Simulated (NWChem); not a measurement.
|  | SMILES | formula | geometry optimised at |
|---|---|---|---|
| A | [OH][MgH] | MgH2O | PBE0/def2-SVP |
| B | [OH][CdH] | CdH2O | PBE0/def2-SVP |
| C | [BeH][OH] | BeH2O | PBE0/def2-SVP |
| D | [SiH3][SnH] | SnSiH4, singlet | PBE0/def2-SVP |

Task: Rank by static isotropic polarisability, lowest first, as NWChem gives it at CAM-B3LYP/def2-SVPD; def2 core potentials past Kr.

Result: C (21.9 bohr³), A (31.6 bohr³), B (35.9 bohr³), D (82.5 bohr³)
